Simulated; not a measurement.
**Worked example: SiH2(CH3)(OH) + GeH(CH3)(CN) → SiH(CH3)(OH) + GeH2(CH3)(CN)**

Species: SiH2(CH3)(OH), singlet; GeH(CH3)(CN), doublet; SiH(CH3)(OH), doublet; GeH2(CH3)(CN), singlet. A radical takes H: the energy is the difference in strength between the Si–H bond broken and the Ge–H bond made.

Shapes, held fixed at every level: PBE0-D4/def2-TZVP. Flexible molecules stand in one conformer, not always the lowest. Programs: an electronic-structure code. The zero-point and thermal change to 298 K, harmonic and unscaled (PBE0-D4/def2-TZVP), is -0.8 kJ/mol.

At CCSD(T)/def2-TZVPP; 1 Eh = 2625.50 kJ/mol:

| species | energy (Eh) |
| --- | --- |
| SiH2(CH3)(OH) | -405.880848 |
| GeH(CH3)(CN) | -2208.705159 |
| SiH(CH3)(OH) | -405.226223 |
| GeH2(CH3)(CN) | -2209.348423 |

Q: Work out ΔH(298 K) of the reaction at this level.

A: 
1. Products less reactants: (-405.226223) + (-2209.348423) − [(-405.880848) + (-2208.705159)] = 0.011361 Eh = +29.8 kJ/mol.
2. With the thermal change: +29.8 + (-0.8) = +29.0 kJ/mol.

Other levels give +19.7 (MP2/def2-SVP) to +33.8 kJ/mol (BHLYP-D4/def2-TZVPP). No measured value is set beside it here. Spin contamination: GeH(CH3)(CN) (⟨S²⟩ up to 0.79). Open shells run unrestricted. Relativity is left out for Ge. Outer-core shells of Ge are correlated, in sets that cover them unevenly.

Time and hardware: 28 timed runs behind this (inputs of 8 to 9 atoms) took 3.9 s to 4.5 min of wall time each (median 7.5 s), on 2 to 4 threads of AMD EPYC 7B13 or AMD EPYC 7R13 (where recorded), plus one NVIDIA H100 GPU for one of the runs. Some hosts and some GPUs were shared, so the times are rough. The program was a development build.
